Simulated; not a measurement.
The gradient vanishes at this geometry of GaH4, reached from a start meant as GaH4.

```xyz
5

Ga     0.1287     0.7440     0.5118
H     -0.3335    -0.2213     1.6681
H      0.8981    -0.9196    -0.8046
H     -0.8846     1.2914    -0.5634
H      0.1914    -1.1796    -0.8120
```
Charge 0, spin multiplicity 2.

Task: Minimum or saddle, according to r2SCAN0/def2-TZVP, unrestricted?

Result: Minimum, but not one with four Ga–H bonds: two of them broke during the relaxation, leaving GaH2 with a loosely bound H2 molecule. Modes (cm⁻¹): 153, 280, 414, 456, 679, 730, 1891, 1938, 4264. At this point <S²> = 0.75.
